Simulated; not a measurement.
Nudged elastic band run: Sn₄H₂Se₈O

input.yaml

```yaml
crystal:
  lattice:
    - [7.74, 0.0, 0.0]
    - [-3.87, 6.703037, 0.0]
    - [0.0, 0.0, 15.9]
  atoms:
    - { symbol: Sn, position: [0.00838924, 0.02328257, 0.13156073] }
    - { symbol: Se, position: [0.33937963, 0.19031429, 0.23158398] }
    - { symbol: Se, position: [0.17231533, 0.35730155, 0.03207088] }
    - { symbol: Sn, position: [0.00607915, 0.52380597, 0.13098993] }
    - { symbol: Se, position: [0.33922979, 0.68834651, 0.23109096] }
    - { symbol: Se, position: [0.17499253, 0.85702978, 0.0320604] }
    - { symbol: Sn, position: [0.50661348, 0.02315095, 0.13267216] }
    - { symbol: Se, position: [0.84142229, 0.19051591, 0.23106798] }
    - { symbol: Se, position: [0.67275642, 0.35483538, 0.03211057] }
    - { symbol: Sn, position: [0.50638615, 0.52137142, 0.13160342] }
    - { symbol: Se, position: [0.84057958, 0.68927667, 0.2310504] }
    - { symbol: Se, position: [0.67349824, 0.85622564, 0.03318553] }
    - { symbol: O, position: [0.50089191, 0.0310283, 0.40349047] }
    - { symbol: H, position: [0.43823236, -0.10630146, 0.38398669] }
    - { symbol: H, position: [0.6357027, 0.09059631, 0.3811616] }
basis:
  ecutwfc: 420.0
kpoints:
  mp_grid: { grid: [2, 2, 1] }
hamiltonian:
  xc: pbe
  dispersion: d3bj
  pseudopotentials: { kind: paw, paw: { folder: soft_1 } }
scf:
  occupations: { method: fermi_dirac, width: 0.05 }
  lower_state_search: "off"
neb:
  images: 5
  f_tol: 0.05
  initial_path: idpp
  max_iterations: 80
  spring: 2.0
  final_atoms:
    - { symbol: Sn, position: [-0.01477354, -0.01640572, 0.12840524] }
    - { symbol: Se, position: [0.31908422, 0.14840344, 0.2284088] }
    - { symbol: Se, position: [0.15468412, 0.31747157, 0.02929231] }
    - { symbol: Sn, position: [-0.01322691, 0.48106927, 0.12996854] }
    - { symbol: Se, position: [0.32004466, 0.64822047, 0.22929102] }
    - { symbol: Se, position: [0.15261638, 0.81564421, 0.03084329] }
    - { symbol: Sn, position: [0.48720144, -0.01853578, 0.12996845] }
    - { symbol: Se, position: [0.82154645, 0.14675376, 0.22923082] }
    - { symbol: Se, position: [0.65367846, 0.31447072, 0.03052278] }
    - { symbol: Sn, position: [0.48639493, 0.48189168, 0.12913555] }
    - { symbol: Se, position: [0.81980812, 0.64905037, 0.22836909] }
    - { symbol: Se, position: [0.65119366, 0.81377068, 0.02938435] }
    - { symbol: O, position: [0.66304472, 0.30685585, 0.39918206] }
    - { symbol: H, position: [0.72219076, 0.44212991, 0.37732414] }
    - { symbol: H, position: [0.52488836, 0.24499175, 0.38073645] }
  order_check: true
```

Run as:

```bash
$ dft run input.yaml --threads 4 --pin off --max-ram 10240MiB --backend cpu --events-out ev --progress --plain --runs-dir out
```

Output, in part (warnings, iteration lines):

```
NEB end point (image 0): max|allowed force component| = 1.132e-3 eV/Å (the criterion of neb.relax_end_points is 1.000e-2)
NEB end point (image 6): max|allowed force component| = 1.823e-2 eV/Å (the criterion of neb.relax_end_points is 1.000e-2)
NEB iter   1: max|band force component| = 2.578e0 eV/Å  barrier→ = 0.2614 eV  barrier← = 0.2645 eV  Δτ_max = 0.1961 Å  (80 SCF iters)
NEB iter   2: max|band force component| = 1.001e0 eV/Å  barrier→ = 0.3300 eV  barrier← = 0.3331 eV  Δτ_max = 0.1807 Å  (48 SCF iters)
NEB iter   3: max|band force component| = 5.380e-1 eV/Å  barrier→ = 0.0619 eV  barrier← = 0.0650 eV  Δτ_max = 0.1519 Å  (46 SCF iters)
NEB iter   4: max|band force component| = 2.123e-1 eV/Å  barrier→ = 0.0472 eV  barrier← = 0.0503 eV  CI = image 3  Δτ_max = 0.2000 Å  (41 SCF iters)
NEB iter   5: max|band force component| = 1.683e-1 eV/Å  barrier→ = 0.0393 eV  barrier← = 0.0424 eV  CI = image 3  Δτ_max = 0.2000 Å  (43 SCF iters)
NEB iter   6: max|band force component| = 1.920e-1 eV/Å  barrier→ = 0.0350 eV  barrier← = 0.0381 eV  CI = image 3  Δτ_max = 0.1007 Å  (42 SCF iters)
NEB iter   7: max|band force component| = 6.462e-2 eV/Å  barrier→ = 0.0331 eV  barrier← = 0.0362 eV  CI = image 3  Δτ_max = 0.2000 Å  (40 SCF iters)
NEB iter   8: max|band force component| = 5.826e-2 eV/Å  barrier→ = 0.0296 eV  barrier← = 0.0327 eV  CI = image 3  Δτ_max = 0.2000 Å  (40 SCF iters)
NEB iter   9: max|band force component| = 8.072e-2 eV/Å  barrier→ = 0.0274 eV  barrier← = 0.0304 eV  CI = image 3  Δτ_max = 0.1002 Å  (41 SCF iters)
NEB iter  10: max|band force component| = 5.799e-2 eV/Å  barrier→ = 0.0265 eV  barrier← = 0.0296 eV  CI = image 3  Δτ_max = 0.1020 Å  (40 SCF iters)
NEB iter  11: max|band force component| = 3.473e-2 eV/Å  barrier→ = 0.0259 eV  barrier← = 0.0290 eV  CI = image 3  Δτ_max = 0.0990 Å  (40 SCF iters)
NEB iter  12: max|band force component| = 1.443e-1 eV/Å  barrier→ = 0.0264 eV  barrier← = 0.0294 eV  CI = image 3  Δτ_max = 0.1016 Å  (8 SCF iters)
NEB iter  13: max|band force component| = 5.160e-2 eV/Å  barrier→ = 0.0264 eV  barrier← = 0.0295 eV  CI = image 3  Δτ_max = 0.0914 Å  (40 SCF iters)
NEB iter  14: max|band force component| = 4.328e-2 eV/Å  barrier→ = 0.0261 eV  barrier← = 0.0292 eV  CI = image 3  CI's point: of a kind that is not told: the force calls were inconclusive, a negative curvature could not be distinguished from the path's own, the only one lies far off the path, or fixed occupations may fill a level only in part  Δτ_max = 0.0000 Å  (408 SCF iters)
```

The forces met the threshold. The band force fell under the threshold earlier too, but the program's further tests of the path sent the band on. Beside the main top the profile has a ripple of under 15 meV (maxima at images 3, 5), which may be a very shallow well or noise. By the program's own check the climbing image is of a kind that is not told: the force calls were inconclusive, a negative curvature could not be distinguished from the path's own, the only one lies far off the path, or fixed occupations may fill a level only in part (lowest curvatures found: -0.08 and 0.18 eV/Å²). Limits of this set-up: slab without dipole correction, a typed lattice constant that wasn't relaxed here.

Final band:

| image | path coordinate (Å) | energy (eV) |
| --- | --- | --- |
| 0 | 0.00 | 0.000 |
| 1 | 0.54 | 0.005 |
| 2 | 1.08 | 0.016 |
| 3 | 1.63 | 0.026 |
| 4 | 3.30 | 0.008 |
| 5 | 4.96 | 0.017 |
| 6 | 6.63 | -0.003 |

The run took 14 min on 4 threads of Arm Neoverse V1, with other jobs on the host, peak memory 4.2 GiB.
